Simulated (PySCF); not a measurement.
**Energy of At⁺ (astatine, charge +1) between two integer charges**

The 6p beta orbital of [Xe] 4f14 5d10 6s2 6p4 is emptied in steps (occupation f), with all orbitals relaxed, ending at [Xe] 4f14 5d10 6s2 6p3. All numbers are calculated (PySCF 2.14, a scalar-relativistic core potential, in aug-cc-pVDZ-PP with ECP60MDF (5s4p3d, 32 functions)). The exact energy is a straight line in f; departures are measured from the line between the end points of the same method.

```csv
f,UHF (eV),LDA (eV),PBE (eV),PBE0 (eV),r2SCAN (eV),LC-wPBE (eV),BHandHLYP (eV),wB97X (eV),B3LYP (eV),HSE06 (eV)
1,0.000,0.000,0.000,0.000,0.000,0.000,0.000,0.000,0.000,0.000
0.75,0.103,-0.780,-0.754,-0.542,-0.687,-0.046,-0.362,-0.168,-0.612,-0.624
0.5,0.133,-1.042,-1.006,-0.721,-0.899,-0.058,-0.487,-0.239,-0.819,-0.831
0.25,0.097,-0.782,-0.755,-0.539,-0.652,-0.040,-0.371,-0.191,-0.617,-0.620
0,0.000,0.000,0.000,0.000,0.000,0.000,0.000,0.000,0.000,0.000
```

Q: For wB97X, how does the orbital energy at f = 1 compare with the removal energy?

A: −ε = 17.104 eV against a total-energy difference of 17.947 eV. By Janak's theorem ε = ∂E/∂f, so the gap between them reflects the curvature. Along the path −ε is 17.457 (f = 0.75), 17.882 (f = 0.5), 18.422 (f = 0.25) eV.

| method | E(f=0) − E(f=1) (eV) | −ε at f=1 (eV) | −ε at f=0.5 (eV) |
| --- | --- | --- | --- |
| UHF | 16.590 | 17.153 | 16.576 |
| LDA | 18.025 | 13.875 | 18.020 |
| PBE | 17.678 | 13.661 | 17.678 |
| PBE0 | 17.677 | 14.785 | 17.683 |
| r2SCAN | 17.621 | 13.910 | 17.710 |
| LC-wPBE | 17.731 | 17.477 | 17.746 |
| BHandHLYP | 17.723 | 15.810 | 17.700 |
| wB97X | 17.947 | 17.104 | 17.882 |
| B3LYP | 17.884 | 14.633 | 17.871 |
| HSE06 | 17.717 | 14.389 | 17.726 |

Reference removal energy between the ground levels: 17.88 ± 0.02 eV (semi-empirical (NIST evaluation); NIST Atomic Spectra Database, ionization energies). The calculation has no spin-orbit coupling. UHF lacks correlation.

Time and hardware: 10 timed runs behind this needed 0.09 to 4.4 s of wall time each (median 2.3 s), on one thread of Arm Neoverse V2. The hosts were shared with other jobs, which can slow a run.
